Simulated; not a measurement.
Results at the PBE0-D4/def2-TZVP geometry: HOMO–LUMO gap (PBE/def2-TZVPP) 5.86 eV; HOMO energy (ωB97M-V/def2-TZVPP) -10.77 eV; LUMO energy (B3LYP/def2-TZVPP) -0.59 eV.

Each molecule was computed in one conformer, which needn't be the lowest.

Q: Which molecule gave them?
A. `[SiH3][CH2][GaH][SH]`
B. `COB([SiH3])I`
C. `BN(C)[SiH2]F`
D. `NB1O[SiH]1F`

A: C. The others give `NB1O[SiH]1F`: 4.87, -9.23, -0.36; `COB([SiH3])I`: 3.96, -9.37, -1.50; `[SiH3][CH2][GaH][SH]`: 4.41, -9.78, -1.49.

B3LYP here is the variant with VWN-RPA as its local correlation; programs differ in this.

Wall-clock time of a run on species here: PBE0-D4/def2-TZVP vibrational analysis, 1.9 min. It ran on 2 threads of Arm Neoverse V2. Shared host; development build.
